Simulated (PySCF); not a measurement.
Heteroatom series: thiophene-heterole dimer. Isolated molecules, 0 K electronic values unless said otherwise. One relaxed conformer stands for each flexible species; it need not be the lowest. Strings in code marks are SMILES.

The four lowest singlet excitations (Tamm–Dancoff). Method: PBE-D3(BJ)/def2-TZVP // PBE0-D3(BJ)/def2-SVP (PySCF). Excitations are Tamm–Dancoff values on a coarser integration grid. The basis has no diffuse functions, so Rydberg states are missing or too high.

| state | energy (eV) | wavelength (nm) | oscillator strength |
|---|---|---|---|
| S1 | 3.77 | 329 | 0.575 |
| S2 | 4.19 | 296 | 0.006 |
| S3 | 4.43 | 280 | 0.017 |
| S4 | 4.66 | 266 | 0.000 |

Which member gives these states?
A) `O=S1(=O)C=CC=C1c1cccs1` (S–C–C–S torsion 180°)
B) `c1coc(-c2cccs2)c1` (O–C–C–S torsion 180°)
C) `C1=CCC(c2cccs2)=C1` (C–C–C–S torsion 0°)
D) `B1C=CC=C1c1cccs1` (C–C–C–S torsion 0°)

C, `C1=CCC(c2cccs2)=C1` (C–C–C–S torsion 0°)
